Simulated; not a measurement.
Reaction (ligand exchange at the Sc–O bond): `[CH3][Sc]([CH3])[OH]` + HCl → `[CH3][Sc]([CH3])[Cl]` + H₂O

Isolated molecules relaxed with PBE0-D4/def2-TZVP; ΔE leaves out vibrations. CCSD(T)/CBS adds triple-zeta CCSD(T) − MP2 to the extrapolated MP2 energy (def2 sets, frozen cores). This one scheme is used for every species. Functionals use def2-TZVPP. For Sc outer-core shells are correlated without core-valence functions, which leaves a few kJ/mol of doubt a bond. Scalar relativity is left out up to krypton. Each species was taken in one conformer, which may not be the lowest.

`[CH3][Sc]([CH3])[OH]`:

Cartesian coordinates in Å:
```
C 0.522 -1.802 -0.609
Sc -0.423 -0.045 0.309
C 0.491 1.913 -0.079
O -1.953 -0.210 1.353
H 0.871 -2.534 0.131
H -0.159 -2.350 -1.275
H 1.395 -1.514 -1.210
H 0.473 2.597 0.779
H -0.020 2.439 -0.898
H 1.540 1.805 -0.388
H -2.736 -0.299 1.888
```

HCl:

Z-matrix (Å, degrees):
```
Cl
H 1 1.279
```

`[CH3][Sc]([CH3])[Cl]`:

Z-matrix (Å, degrees):
```
C
Sc 1 2.165
H 1 1.096 2 113.3
H 1 1.098 2 111.5 3 121.9
H 1 1.099 2 110.7 3 -119.7
C 2 2.164 1 115.4 3 -151.5
Cl 2 2.315 1 122.5 3 27.5
H 6 1.099 2 111.2 1 -109.1
H 6 1.097 2 111.8 1 10.5
H 6 1.098 2 112.5 1 131.8
```

H₂O:

Cartesian coordinates in Å:
```
O -0.128 -0.267 -0.253
H -0.348 -0.191 0.678
H 0.476 0.458 -0.426
```

```
             level  ΔE (kJ/mol)  difference from CCSD(T)/CBS
            PBE-D4        -47.7                          0.2
          BHLYP-D4        -52.4                         -4.5
      CAM-B3LYP-D4        -42.3                          5.6
            revPBE        -49.2                         -1.3
              PBE0        -52.4                         -4.5
           r2SCANh        -53.6                         -5.7
           r2SCAN0        -55.3                         -7.4
CCSD(T)/def2-TZVPP        -43.6                          4.3
     MP2/CBS(def2)        -48.7                         -0.8
    CCSD/CBS(def2)        -48.8                         -0.9
       CCSD(T)/CBS        -47.9                            0
```

Largest T1 diagnostic among the species: 0.013.

Leaving LDA and LC-ωPBE aside and taking each functional with its dispersion term where it has one, the values, not all of them listed here, spread over 13.2 kJ/mol, from r2SCAN0-D4 to CAM-B3LYP-D4. LDA lies +6.3 kJ/mol from PBE without D4. At CCSD(T), def2-SVP lies +19.5 kJ/mol from the extrapolated value and def2-TZVPP +4.3 kJ/mol. From BLYP to BHLYP (50 % exact exchange), in def2-TZVPP and without D4, ΔE moves by −8.4 kJ/mol.

CCSD(T)/CBS has its own doubt, a few kJ/mol and more with outer-core shells, so smaller differences from it don't rank the levels.

Wall-clock times of runs on species here (2 to 11 atoms): PBE-D4/def2-TZVPP single point (4 runs), 0.25 to 2.9 s each on 2 to 4 threads; BHLYP-D4/def2-TZVPP single point (4 runs), 0.25 to 3.7 s each on 2 to 4 threads; B3LYP-D4/def2-TZVPP single point (4 runs), 0.25 to 6 s each on 2 to 4 threads; LC-wPBE/def2-TZVPP single point (2 runs), 2.5 to 2.9 s each on 4 threads; PBE0-D4/def2-TZVP relaxation (4 runs), 0.65 s to 1.9 min each on 2 to 4 threads; CCSD(T)/def2-TZVPP single point (4 runs), 0.25 s to 2.7 min each on 2 to 4 threads. The processor was Arm Neoverse V2 (where recorded). Some hosts were shared with other jobs. The program was a development build.
